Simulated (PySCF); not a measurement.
## From PBE to CCSD(T): MMg along the sixth-period p block

PBE and CCSD(T) in PySCF with def2-SVP on every atom (core potentials on Tl, Pb, Bi, At), for the lowest determinant that a PBE0 search found; no spin–orbit coupling.

```tsv
molecule	state (unpaired electrons)	PBE Re (Å)	PBE ωe (cm⁻¹)	PBE De (eV)	CCSD(T) Re (Å)	CCSD(T) ωe (cm⁻¹)	CCSD(T) De (eV)
MgTl	doublet (π ↑)	3.024	149	0.49	3.116	121	0.26
MgPb	triplet (π ↑↑)	2.833	204	0.95	2.881	192	0.63
MgBi	quartet (σ ↑, π ↑↑)	2.983	179	0.62	3.075	137	0.16
MgAt	doublet (σ ↑)	2.722	269	2.03	?	?	?
```

Problem. Estimate the CCSD(T) values of MgAt by adding the mean shift from PBE to CCSD(T) of the other rows, and compare with the calculation.

Solution. The mean shifts are +7.7 pm, -27 cm⁻¹ and -0.34 eV, which give 2.799 Å, 242 cm⁻¹ and 1.69 eV. CCSD(T)/def2-SVP gives Re = 2.719 Å, ωe = 284 cm⁻¹, De = 1.75 eV.

Problem. What are the mean differences of PBE from CCSD(T) over the whole series?

Solution. Re -5.7 pm, ωe +17 cm⁻¹, De +0.32 eV.

In a basis of this size CCSD(T) is itself not converged; it tends to give bonds that are too long and too weak.

Correlated steps freeze 5 core orbitals. UHF and ROHF references stand side by side, which adds small steps between rows. Weak bonds: MgBi, MgTl. Basis-set superposition, not corrected here, can be much of De in a small basis, most of all at correlated wavefunction levels. Functionals without a dispersion term scatter widely for such bonds, and LDA overbinds them. Spin–orbit coupling is left out, which matters for elements this heavy, above all for dissociation energies. States were picked by a PBE0 search and need not be the measured ground states.
